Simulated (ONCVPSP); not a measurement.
## Before and after: ONCV potential for Fm (Z = 100)

Fm (Z = 100), optimised norm-conserving Vanderbilt (ONCV), made with ONCVPSP 4.0.1 (LDA (Perdew-Zunger), scalar-relativistic). Core [Xe] 4f14 5d10, reference 5f12 6s2 6p6 7s2. Waves: 6s+7s: rc 2.10 bohr, ncon 3, nbas 8, qcut 6.3 1/bohr, 2 projectors; 6p: rc 1.55 bohr, ncon 3, nbas 6, qcut 6.2 1/bohr, 2 projectors, debl 3.8 Ha; d scattering state at 0.36 Ha: rc 2.20 bohr, ncon 4, nbas 8, qcut 4.3 1/bohr, 2 projectors, debl 2.4 Ha; 5f: rc 1.30 bohr, ncon 4, nbas 8, qcut 10.6 1/bohr, local. Local part: the f channel. Core correction: Teter function, fcfact 2.5, rcfact 1.25.

In the d channel the program set the typed energies aside and used 0.050, 2.450 Ha.

Change: all radii but the core radius scaled by about 0.78 (s 1.64, p 1.20, d 1.70, f 1.02 bohr).

Cutoffs: the cutoffs (Ha) at which the residual kinetic energy of the hardest occupied pseudo-wave falls to 1 and 0.1 mHa per electron; they do not see the model core or the augmentation charge, which bear on the density cutoff. Errors are all-electron minus pseudo energies relative to the spin-unpolarised reference configuration.

Question: What does the change do?

Answer: Both files keep a bound ghost (s); of the 4 tests that both files solve, the error grows in 1 and shrinks in 1 by more than 15 % and 0.3 meV (median size 7.8 → 8.9 meV).

```csv
quantity,base,changed
"cutoffs, loose and tight","57 Ha, 147 Ha",not determined
bound ghosts,s,s
GHOST(+) flags under 300 eV,"p at 41.3 eV, d at 107.3 eV","p at 53.7 eV, d at 81.7 eV"
"error for 5f12 6s2 6p6 7s1, meV [ΔE 7.01 eV]",-5.1,-5.1
"error for 5f12 6s2 6p6 7s0, meV [ΔE 19.91 eV]",-13,-14
"error for 5f11 6s2 6p6 7s0, meV [ΔE 47.34 eV]",-10,+0.8
"error for 5f11 6s2 6p6 6d1 7s1, meV [ΔE 14.17 eV]",-4.3,-13
"rms error of d²Exc/dni dnj with the model core, mHa",2.59,2.61
```

 A true bound ghost makes a file unfit for plane-wave use even where its test errors are small: the radial tests pick states by their node count and pass the ghost by.

Run times: of two timed runs behind this, the shorter took 4 s of wall time and the longer 4.1 s, on one thread (processor not recorded).
